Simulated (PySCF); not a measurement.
C2H3O2 (SMILES CO[C-]=O), charge -1, singlet, geometry from GFN2-xTB; PySCF with HF/6-31G*, COSMO(2-propanol).

PySCF was given this input:
```python
from pyscf import gto, scf, solvent

mol = gto.Mole()
mol.atom = '''
    C    -1.154129   -0.133685   -0.004759
    O    -0.726708   -1.119467    0.601489
    O     0.009632    0.801733   -0.467424
    C     1.286913    0.412188   -0.148326
    H     1.794436    1.158845    0.491028
    H     1.240270   -0.545558    0.407536
    H     1.905198    0.257566   -1.052575
'''
mol.basis = '6-31g*'
mol.charge = -1
mol.spin = 0
mol.verbose = 4
mol.build()

mf = scf.RHF(mol)
mf = mf.PCM()
mf.with_solvent.method = 'COSMO'
mf.with_solvent.eps = 19.264
mf.kernel()
mf.analyze()
```

Output, abridged:

```
PySCF version 2.14.0

[INPUT] verbose = 4
[INPUT] num. atoms = 7
[INPUT] num. electrons = 32
[INPUT] charge = -1
[INPUT] spin (= nelec alpha-beta = 2S) = 0
[INPUT] symmetry False subgroup None
[INPUT] Mole.unit = angstrom
[INPUT] Symbol           X                Y                Z      unit          X                Y                Z       unit  Magmom
[...]
nuclear repulsion = 110.659013288945
number of shells = 30
number of NR pGTOs = 120
number of NR cGTOs = 62
basis = 6-31g*
ecp = {}

******** <class 'pyscf.solvent._attach_solvent.PCMRHF'> ********
method = PCMRHF
initial guess = minao
damping factor = 0
level_shift factor = 0
DIIS = <class 'pyscf.scf.diis.CDIIS'>
diis_start_cycle = 1
diis_space = 8
diis_damp = 0
SCF conv_tol = 1e-09
SCF conv_tol_grad = None
SCF max_cycles = 50
direct_scf = True
direct_scf_tol = 1e-13
******** <class 'pyscf.solvent.pcm.PCM'> (In testing) ********

WARN: PCM is an experimental feature. It is still in testing.
Features and APIs may be changed in the future.

lebedev_order = 29 (302 grids per sphere)
eps = 19.264
frozen = False
Set gradient conv threshold to 3.16228e-05
Initial guess from minao.
PCM E_diel = -0.000200029138554525
Solvent Energy = -0.000200029138554525
init E= -227.311663039749
[...]
PCM E_diel = -0.104907046624052
Solvent Energy = -0.104907046624052
cycle= 1 E= -227.111785759048  delta_E=  0.2  |g|= 0.746  |ddm|= 2.65
[...]
PCM E_diel = -0.0994903134093955
Solvent Energy = -0.0994903134093955
cycle= 2 E= -227.183156897809  delta_E= -0.0714  |g|= 0.488  |ddm|= 0.791
[...]
PCM E_diel = -0.0998029649460928
Solvent Energy = -0.0998029649460928
cycle= 3 E= -227.226740149821  delta_E= -0.0436  |g|= 0.0504  |ddm|= 0.319
[...]
PCM E_diel = -0.0997095559075645
Solvent Energy = -0.0997095559075645
cycle= 4 E= -227.22799549181  delta_E= -0.00126  |g|= 0.0202  |ddm|= 0.11
[...]
PCM E_diel = -0.0996442316590359
Solvent Energy = -0.0996442316590359
cycle= 5 E= -227.228155890323  delta_E= -0.00016  |g|= 0.00815  |ddm|= 0.0324
[...]
PCM E_diel = -0.0996729570359451
Solvent Energy = -0.0996729570359451
cycle= 6 E= -227.228205987374  delta_E= -5.01e-05  |g|= 0.00308  |ddm|= 0.0228
[...]
PCM E_diel = -0.0996901741779653
Solvent Energy = -0.0996901741779653
cycle= 7 E= -227.228214369251  delta_E= -8.38e-06  |g|= 0.00111  |ddm|= 0.00965
[...]
PCM E_diel = -0.0996991489555849
Solvent Energy = -0.0996991489555849
cycle= 8 E= -227.22821530337  delta_E= -9.34e-07  |g|= 0.000343  |ddm|= 0.00288
[...]
PCM E_diel = -0.0997032821341238
Solvent Energy = -0.0997032821341238
cycle= 9 E= -227.22821539411  delta_E= -9.07e-08  |g|= 8.46e-05  |ddm|= 0.00112
[...]
PCM E_diel = -0.0997041504800107
Solvent Energy = -0.0997041504800107
cycle= 10 E= -227.228215399566  delta_E= -5.46e-09  |g|= 2.03e-05  |ddm|= 0.000289
[...]
PCM E_diel = -0.0997041662057341
Solvent Energy = -0.0997041662057341
cycle= 11 E= -227.228215399822  delta_E= -2.55e-10  |g|= 3.99e-06  |ddm|= 4.77e-05
[...]
PCM E_diel = -0.099704112680317
Solvent Energy = -0.099704112680317
Extra cycle  E= -227.228215399832  delta_E= -1.02e-11  |g|= 1.85e-06  |ddm|= 7.84e-06
converged SCF energy = -227.228215399832
**** SCF Summaries ****
Total Energy =                        -227.228215399831697
Nuclear Repulsion Energy =             110.659013288944905
One-electron Energy =                 -538.804130465879780
Two-electron Energy =                  201.016605889783534
Two-electron Coulomb Energy =          229.134664599804950
DFT Exchange-Correlation Energy =      -28.118058710021415
HOMO-LUMO gap [eV] =                    14.653145054871594
**** MO energy ****
[...]
 ** Mulliken pop on meta-lowdin orthogonal AOs  **
 ** Mulliken pop  **
 ** Mulliken atomic charges  **
charge of    0C =      0.06865
charge of    1O =     -0.62236
charge of    2O =     -0.58783
charge of    3C =     -0.03615
charge of    4H =      0.05025
charge of    5H =      0.07721
charge of    6H =      0.05023

WARN: System has nonzero charge -1; the dipole moment is origin-dependent.
Location of origin: [0. 0. 0.]

Dipole moment(X, Y, Z, Debye):  4.18878,  0.60205, -0.05062
```
